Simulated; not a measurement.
A geometry optimisation of CH2BeBrF with B3LYP-D3(BJ)/def2-SVP

The starting geometry of this gas-phase singlet was optimised with GFN2-xTB.

```xyz
6

C    -0.0324   -1.0246   -0.2413
Be    0.1030    0.3874    0.6771
Br   -0.0665    1.9268    1.8832
F     1.1903   -0.2430   -0.4141
H     0.3112   -2.0126    0.0510
H    -0.4584   -1.0945   -1.2381
```

Problem. Where would you expect an optimisation with B3LYP-D3(BJ)/def2-SVP to take it?

Solution. It keeps its bonds.

The energy falls by 0.12 eV over 8 steps:

```tsv
step	E − E(last) (eV)
1	0.121
2	0.034
3	0.005
4	0.001
5	0.000
6	0.000
7	0.000
8	0.000
```

Final geometry (Å):

```xyz
6

C    -0.0469   -1.0397   -0.2441
Be    0.0819    0.3524    0.6705
Br   -0.0557    1.9223    1.8709
F     1.2509   -0.1847   -0.4096
H     0.3046   -2.0282    0.0789
H    -0.4876   -1.0827   -1.2487
```

Frequencies at the end are all real (lowest 193 cm⁻¹). Run with an electronic-structure code, 54 s on 1 thread of AMD EPYC (Zen 3), with other jobs on the host.
